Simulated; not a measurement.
Values are calculated unless marked as measured or tabulated.
Species: the californium ion Cf1.5+. Configuration: [Rn] 5f9 7s1.5 (fractional occupations, a model configuration). Level of theory: Dirac Kohn-Sham, LDA (Slater exchange, Perdew-Wang correlation), spin-unpolarised, spherical densities, finite nucleus; open shells are shared between the two j in proportion to 2j + 1; Fermi nuclear charge, rms radius 5.84 fm (estimated from 0.836 A^(1/3) + 0.57 fm) (a radial shooting solver on a logarithmic mesh with Libxc functionals).

X-ray form factor f0, the Fourier transform of the density (f0(0) = 96.5):

sin(theta)/lambda (1/angstrom)  f0 (electrons)
0.05                                    95.293
0.1                                     92.114
0.15                                    87.849
0.2                                     83.187
0.25                                    78.494
0.3                                     73.965
0.4                                     65.819
0.5                                     59.075
0.6                                     53.524
0.8                                     44.870
1                                       38.365
1.25                                    32.100
1.5                                     27.075
2                                       19.680

Run time: the run behind this needed 0.26 s of wall time on one thread of Intel Xeon Platinum 8488C. The host was shared, so the time is rough.
